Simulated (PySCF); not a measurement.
Isomers of C7H14OSi, mass 142.081 u with the commonest isotopes. Theory: PBE0/pcSseg-1 in PySCF (dipole) on a GFN2-xTB geometry, gas phase. One conformer each, none proved a minimum here; rigid rotors.

Problem. Order these by dipole moment, largest first.
A. `[CH3:1][CH2:2][CH2:3][C@@H:4]1[CH2:5][C@@:6]1([SiH3:7])[CH:8]=[O:9]` with C1–C2–C3–C4 62°, C2–C3–C4–C5 145°, C5–C6–C8–O9 -146°
B. `[CH2:1]=[C:2](/[CH:3]=[CH:4]\[O:5][CH2:6][CH3:7])[SiH2:8][CH3:9]` with C1–C2–C3–C4 175°, C3–C4–O5–C6 162°, C4–O5–C6–C7 173°, C1–C2–Si8–C9 5°
C. `[CH3:1][CH2:2][C@@H:3]1[CH2:4][C@:5]1([SiH3:6])[C:7]([CH3:8])=[O:9]` with C1–C2–C3–C4 155°, C4–C5–C7–C8 28°
D. `[CH3:1][CH2:2][O:3][CH2:4]/[C:5]([CH3:6])=[C:7]1\[CH2:8][SiH2:9]1` with C1–C2–O3–C4 177°, C2–O3–C4–C5 -69°, O3–C4–C5–C6 -61°
E. `[CH2:1]=[CH:2][O:3]/[CH:4]=[CH:5]\[C@H:6]([CH3:7])[SiH2:8][CH3:9]` with C1–C2–O3–C4 -14°, C2–O3–C4–C5 158°, C4–C5–C6–C7 -141°, C5–C6–Si8–C9 -60°
F. `[CH2:1]=[C:2]([CH3:3])[C@:4]1([O:5][CH2:6][CH3:7])[CH2:8][SiH2:9]1` with C1–C2–C4–O5 17°, C2–C4–O5–C6 74°, C4–O5–C6–C7 180°

Solution. A (3.36 D), C (2.79 D), B (2.41 D), F (1.33 D), D (1.08 D), E (0.80 D).

Problem. Order these by rotational constant A, smallest first.
A. `[CH3:1][O:2][CH2:3][CH2:4]/[C:5]([CH3:6])=[C:7]1/[CH2:8][SiH2:9]1` with C1–O2–C3–C4 75°, O2–C3–C4–C5 179°, C3–C4–C5–C6 -74°
B. `[CH2:1]=[CH:2][O:3]/[CH:4]=[CH:5]\[C@H:6]([CH3:7])[SiH2:8][CH3:9]` with C1–C2–O3–C4 -14°, C2–O3–C4–C5 158°, C4–C5–C6–C7 -141°, C5–C6–Si8–C9 -60°
C. `[CH3:1][CH2:2][CH2:3][C@@H:4]1[CH2:5][C@@:6]1([SiH3:7])[CH:8]=[O:9]` with C1–C2–C3–C4 62°, C2–C3–C4–C5 145°, C5–C6–C8–O9 -146°
D. `[CH2:1]=[C:2]([CH3:3])[C@:4]1([O:5][CH2:6][CH3:7])[CH2:8][SiH2:9]1` with C1–C2–C4–O5 17°, C2–C4–O5–C6 74°, C4–O5–C6–C7 180°
E. `[CH3:1][CH2:2][C@@H:3]1[CH2:4][C@:5]1([SiH3:6])[C:7]([CH3:8])=[O:9]` with C1–C2–C3–C4 155°, C4–C5–C7–C8 28°
F. `[CH3:1][CH2:2][O:3][CH2:4]/[C:5]([CH3:6])=[C:7]1\[CH2:8][SiH2:9]1` with C1–C2–O3–C4 177°, C2–O3–C4–C5 -69°, O3–C4–C5–C6 -61°
G. `[CH2:1]=[CH:2][C@:3]([CH:4]=[O:5])([CH2:6][CH3:7])[CH2:8][SiH3:9]` with C1–C2–C3–C4 -105°, C2–C3–C4–O5 -98°, C2–C3–C6–C7 -65°, C2–C3–C8–Si9 180°
H. `[CH2:1]=[C:2](/[CH:3]=[CH:4]\[O:5][CH2:6][CH3:7])[SiH2:8][CH3:9]` with C1–C2–C3–C4 175°, C3–C4–O5–C6 162°, C4–O5–C6–C7 173°, C1–C2–Si8–C9 5°

Solution. G (1431 MHz), E (1496 MHz), D (1680 MHz), C (1797 MHz), H (1976 MHz), A (2032 MHz), B (2130 MHz), F (2304 MHz).

Problem. Order these by rotational constant B, smallest first.
A. `[CH2:1]=[CH:2][C@:3]([CH:4]=[O:5])([CH2:6][CH3:7])[CH2:8][SiH3:9]` with C1–C2–C3–C4 -105°, C2–C3–C4–O5 -98°, C2–C3–C6–C7 -65°, C2–C3–C8–Si9 180°
B. `[CH3:1][CH2:2][CH2:3][C@@H:4]1[CH2:5][C@@:6]1([SiH3:7])[CH:8]=[O:9]` with C1–C2–C3–C4 62°, C2–C3–C4–C5 145°, C5–C6–C8–O9 -146°
C. `[CH3:1][O:2][CH2:3][CH2:4]/[C:5]([CH3:6])=[C:7]1/[CH2:8][SiH2:9]1` with C1–O2–C3–C4 75°, O2–C3–C4–C5 179°, C3–C4–C5–C6 -74°
D. `[CH3:1][CH2:2][O:3][CH2:4]/[C:5]([CH3:6])=[C:7]1\[CH2:8][SiH2:9]1` with C1–C2–O3–C4 177°, C2–O3–C4–C5 -69°, O3–C4–C5–C6 -61°
E. `[CH2:1]=[CH:2][O:3]/[CH:4]=[CH:5]\[C@H:6]([CH3:7])[SiH2:8][CH3:9]` with C1–C2–O3–C4 -14°, C2–O3–C4–C5 158°, C4–C5–C6–C7 -141°, C5–C6–Si8–C9 -60°
F. `[CH2:1]=[C:2]([CH3:3])[C@:4]1([O:5][CH2:6][CH3:7])[CH2:8][SiH2:9]1` with C1–C2–C4–O5 17°, C2–C4–O5–C6 74°, C4–O5–C6–C7 180°

Solution. D (675.0 MHz), C (689.5 MHz), E (736.5 MHz), B (885.6 MHz), A (1040 MHz), F (1142 MHz).

```
                       SMILES  point group  Ia (u·Å²)  Ib (u·Å²)  Ic (u·Å²)      κ  μa (D)  μb (D)  μc (D)
        CCOC/C(C)=C1\C[SiH2]1           C1     219.39     748.67     817.31  -0.93    0.87    0.61    0.22
 CCC[C@@H]1C[C@@]1([SiH3])C=O           C1     281.27     570.67     576.33  -0.98    2.48    0.21    2.26
         C=C(/C=C\OCC)[SiH2]C           C1     255.70     577.20     813.01  -0.63    2.27    0.68    0.39
     C=C(C)[C@]1(OCC)C[SiH2]1           C1     300.81     442.55     625.13  -0.23    0.49    0.27    1.20
        COCC/C(C)=C1/C[SiH2]1           C1     248.76     733.01     931.74  -0.80    0.80    0.56    0.09
     C=CO/C=C\[C@H](C)[SiH2]C           C1     237.24     686.17     844.44  -0.82    0.74    0.08    0.30
CC[C@@H]1C[C@]1([SiH3])C(C)=O           C1     337.77     437.32     510.93  -0.34    0.43    0.61    2.69
      C=C[C@](C=O)(CC)C[SiH3]           C1     353.24     485.88     530.65  -0.63    0.16    2.27    1.48
```

Timing: 8 timed runs behind this (PBE0/pcSseg-1 NMR shielding; inputs of 23 atoms) took 45 s to 1.7 min of wall time each (median 79 s), on one thread of various Arm Neoverse processors. The hosts were shared with other jobs.
